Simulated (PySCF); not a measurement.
Structure from NMR data

The spectra below were simulated for a compound C7H9N3Si.

1H NMR (400 MHz, computed): δ 4.78 (s, 3H), 3.13 (s, 3H), 2.71 (s, 3H).

13C{1H} NMR (computed): δ 166.1 (C), 163.4 (C), 150.0 (C), 121.0 (C), 113.5 (C), 25.4 (CH3), 20.7 (CH3).

No relativistic terms, isolated molecule, one conformer, rapidly exchanging positions averaged. σ from GIAO-PBE0/pcSseg-1; GFN2-xTB structure; PySCF 2.14.

Referencing at the same level of theory: 1H (31.72 ppm), 13C (186.93 ppm) against TMS.

Task: Which candidate is it?
A. Cc1cccc2c([SiH3])nnn12
B. Cc1cc([SiH3])c2n[nH]nc2c1
C. Cn1nnc2ccc([SiH3])cc21
D. Cc1c([SiH3])ccc2cnnn12
E. Cc1nnc([SiH3])c(C)c1C#N

Result: E. 

1. Rings plus π bonds: 6 (1 ring in the answer).
2. 7 carbon signals for 7 carbons: no two carbons are equivalent.
3. Carbon types of the structure: 5 × C, 2 × CH3, leaving 3 H on heteroatoms.
4. δC 166.1, 163.4: substituted aromatic carbon next to a ring nitrogen.
5. δC 150.0, 113.5: substituted aromatic carbon.
6. δC 121.0: nitrile carbon; typical of a nitrile.
7. δC 25.4, 20.7: methyl carbon on an aromatic ring; a saturated carbon with 1 carbon neighbour and no heteroatom attached.
8. δH 3.13, 2.71: hydrogen on a methyl carbon on an aromatic ring; benzylic-type position, deshielded by the ring.

The others: Cc1c([SiH3])ccc2cnnn12 would give 5 signals for carbon-bound and other non-exchanging H, not 3; Cc1cccc2c([SiH3])nnn12 would give 5 signals for carbon-bound and other non-exchanging H, not 3; Cc1cc([SiH3])c2n[nH]nc2c1 would give 4 signals for carbon-bound and other non-exchanging H, not 3; Cn1nnc2ccc([SiH3])cc21 would give 5 signals for carbon-bound and other non-exchanging H, not 3.

Shifts are as computed. Against solution values, carbons near 30 ppm lie about +3 ppm off and those near 130 ppm about +5 ppm. Of 1211 compounds with measured shifts, 218 miss one by over three times the rms of a fit or turn the order of signals round; such compounds aren't used in these exercises. Multiplicities follow the n + 1 count of equivalent neighbours, as no J values were calculated; m marks all less simple cases, F and P coupling included.

Run times: 5 timed runs behind this (PBE0/pcSseg-1 NMR shielding; inputs of 20 atoms) took 47 s to 3.1 min of wall time each (median 60 s), on one thread of Arm Neoverse V2 (where recorded). Some hosts were shared, so the times are rough.
